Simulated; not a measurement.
Reactions of `OC(F)(F)N[SiH3]`.

Program: an electronic-structure code. Geometries: PBE0-D4/def2-TZVP. ΔE: electronic, gas phase. CBS: MP2 limit from def2 TZ/QZ plus the TZ coupled-cluster correction, frozen cores. This one scheme is used for every species, atoms too. Functionals use def2-TZVPP. B3LYP here is the variant with VWN-RPA as its local correlation; programs differ in this. No spin–orbit coupling; open shells (•) take unrestricted orbitals. Spin–orbit coupling would lower the free atoms: a little for C, F, O, Si. Elements past krypton have def2 core potentials. Bonds to In are less sure, by a few kJ/mol each and by 10 to 20 or more in all where they break to atoms, as the def2 sets lack core-valence functions. Each species was taken in one conformer, which may not be the lowest.

```tsv
reaction	HF/CBS(def2) (eV)	B3LYP-D4 (eV)	ωB97X-V (eV)
`OC(F)(F)N[SiH3]` → C• + 2 F• + 5 H• + N• + O• + Si•	28.22	41.11	41.54
`OC(F)(F)N[SiH3]` + `BN[SiH2]C` → `BN([SiH3])[SiH2]C` + `NC(O)(F)F`	0.09	0.08	0.08
`OC(F)(F)N[SiH3]` + `OC(O)O` → `OC(O)(O)[SiH3]` + `NC(O)(F)F`	1.01	0.82	0.83
`OC(F)(F)N[SiH3]` + H₂ → `OC(F)F` + `N[SiH3]`	-0.63	-0.43	-0.38
`OC(F)(F)N[SiH3]` → `NC(F)O[SiH2]F`	-2.29	-2.19	-2.09
`OC(F)(F)N[SiH3]` → `N[C@@H](F)[Si@@H](O)F`	-2.31	-2.45	-2.29
`OC(F)(F)N[SiH3]` → `NC(O)(F)F` + `[SiH2]`	2.80	2.90	3.04
`OC(F)(F)N[SiH3]` + `[OH][In]([OH])[SH]` → `[OH][In]([SH])[O][SiH3]` + `NC(O)(F)F`	-0.75	-0.57	-0.57
`OC(F)(F)N[SiH3]` + H₂ → `FC(F)N[SiH3]` + H₂O	-0.45	-0.37	-0.30
`OC(F)(F)N[SiH3]` + NH₃ → `NC(F)(F)N[SiH3]` + H₂O	0.04	-0.05	-0.04
```

**Question.** Give the CCSD(T)/CBS values in the same order. (Estimate.)

**Answer.** Computed: 41.26, 0.04, 0.83, -0.44, -2.25, -2.51, 2.93, -0.61, -0.43, -0.10 eV.

Largest T1 diagnostic: 0.016, for `[OH][In]([OH])[SH]`.

Wall times of runs on species here (2 to 15 atoms): PBE0-D4/def2-TZVPP single point (18 runs), 0.05 to 9.6 s each on 2 to 4 threads, plus one NVIDIA H100 GPU for one of the runs; PBE0-D4/def2-TZVP vibrational analysis (12 runs), 0.15 s to 3.8 min each on 2 to 4 threads, plus one NVIDIA H100 GPU for one of the runs. They ran on various AMD EPYC, Arm Neoverse and Intel Xeon processors (where recorded). Some hosts and some GPUs were shared, so the times are rough. The program was a development build.
